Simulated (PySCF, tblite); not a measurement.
Compound: C₂H₁₀OSi₃.
SMILES: `O=CC([SiH3])([SiH3])[SiH3]`

Theory: B3LYP/def2-SVPD in PySCF (dipole) on a GFN2-xTB geometry, gas phase.

Masses are those of the commonest isotopes; rigid-rotor values at the optimised geometry. 

Q: Give the principal moments of inertia and the rotational constants in GHz.

A: Ia = 278.81, Ib = 325.74, Ic = 379.01 u·Å²; 505379 MHz·u·Å²/I gives 1813, 1551 and 1333 MHz, that is A = 1.8126, B = 1.5515, C = 1.3334 GHz.

Q: What kind of rotor is it?

A: An asymmetric top: κ = (2 × 1551 − 1813 − 1333)/(1813 − 1333) = -0.09.

Q: What does the inertial defect say?

A: Not planar: Δ = Ic − Ia − Ib = -225.54 u·Å². For a rigid frame Δ = −2 Σ m c², so Σ m c² = 112.77 u·Å² lies off the ab plane: 19.76 from hydrogen and 93.02 from heavier atoms. The atom farthest from that plane is 2.55 Å away.

Q: Give the other two planar moments, Paa and Pbb, and the rms extents of the mass along the axes.

A: Paa = Σ m a² = (Ib + Ic − Ia)/2 = 212.97 and Pbb = Σ m b² = (Ia + Ic − Ib)/2 = 166.04 u·Å². With the mass M = 134.00 u, the rms extents √(P/M) along a, b and c are 1.26, 1.11, 0.92 Å.

Q: Give the coordinates in the principal-axis frame, origin at the centre of mass.

A: The sense of each axis is arbitrary; atoms in the order of the calculation.
| atom | mass (u) | a (Å) | b (Å) | c (Å) |
| --- | --- | --- | --- | --- |
| O1 | 15.995 | -1.800 | -0.019 | 1.382 |
| C2 | 12.000 | -0.589 | -0.016 | 1.321 |
| C3 | 12.000 | 0.121 | -0.001 | 0.052 |
| Si4 | 27.977 | 1.203 | -1.570 | -0.046 |
| Si5 | 27.977 | -1.323 | 0.018 | -1.217 |
| Si6 | 27.977 | 1.206 | 1.568 | -0.017 |
| H7 | 1.008 | 0.015 | -0.024 | 2.250 |
| H8 | 1.008 | 1.962 | -1.537 | -1.294 |
| H9 | 1.008 | 2.123 | -1.602 | 1.096 |
| H10 | 1.008 | 0.353 | -2.760 | -0.001 |
| H11 | 1.008 | -2.109 | 1.235 | -1.053 |
| H12 | 1.008 | -0.701 | 0.032 | -2.550 |
| H13 | 1.008 | -2.122 | -1.195 | -1.086 |
| H14 | 1.008 | 1.929 | 1.574 | -1.288 |
| H15 | 1.008 | 2.156 | 1.562 | 1.099 |
| H16 | 1.008 | 0.363 | 2.760 | 0.089 |

Q: List the rotational levels J(Ka,Kc) to J = 3 (MHz).

A: Above 0(0,0):
J = 1: 1(0,1) 2885, 1(1,1) 3146, 1(1,0) 3364
J = 2: 2(0,2) 8564, 2(1,2) 8698, 2(1,1) 9352, 2(2,1) 10135, 2(2,0) 10226
J = 3: 3(0,3) 16926, 3(1,3) 16977, 3(1,2) 18259, 3(2,2) 18790, 3(2,1) 19173, 3(3,1) 20689, 3(3,0) 20716
Those of J = 1 are B + C, A + C and A + B.

Q: Which types of transition are allowed, and where do some lines up to J = 4 fall?

A: The dipole components are |μa| = 2.47 D, |μb| = 0.00 D, |μc| = 0.32 D. Intensities carry the squares of the components, which stand as 1.00 : 0.00 : 0.02 (a : b : c). Some lines, for components of 0.1 D or more:

```
type  branch         J(Ka,Kc)    MHz  lower level (cm⁻¹)
   a       Q  3(2,1) ← 3(2,2)    383               0.627
   c       Q  4(3,2) ← 4(2,2)   1195               1.039
   a       Q  3(1,2) ← 3(1,3)   1282               0.566
   a       Q  4(1,3) ← 4(1,4)   2019               0.932
   a       R  1(0,1) ← 0(0,0)   2885               0.000
   c       R  1(1,0) ← 0(0,0)   3364               0.000
   a       R  2(1,2) ← 1(1,1)   5552               0.105
   a       R  2(1,1) ← 1(1,0)   5988               0.112
   a       R  3(2,2) ← 2(2,1)   8655               0.338
   a       R  3(2,1) ← 2(2,0)   8947               0.341
   c       R  3(1,2) ← 2(0,2)   9695               0.286
   c       R  3(3,0) ← 2(2,0)  10490               0.341
   c       R  3(3,1) ← 2(2,1)  10554               0.338
   a       R  4(2,3) ← 3(2,2)  11466               0.627
   a       R  4(3,2) ← 3(3,1)  11668               0.690
   a       R  4(1,3) ← 3(1,2)  11712               0.609
   c       R  4(4,0) ← 3(3,0)  14136               0.691
   c       R  4(4,1) ← 3(3,1)  14156               0.690
```

Its GFN2-xTB frequencies are all real (lowest 68 cm⁻¹). Zero-point vibration and centrifugal distortion are left out. A rigid rotor knows nothing of internal rotation, which can split or shift real lines.

The run took 75 s (with the writing of density and orbital grids) on one thread, Arm Neoverse N1 (aarch64), shared host with 64 logical CPUs at a one-minute load of 57, and the process peaked at 0.87 GiB of memory. This is the B3LYP/def2-SVPD job that gave the dipole, with the excitations it also computed.

The values belong to the conformer `[O:1]=[CH:2][C:3]([SiH3:4])([SiH3:5])[SiH3:6]`: O1–C2–C3–Si4 -120°.
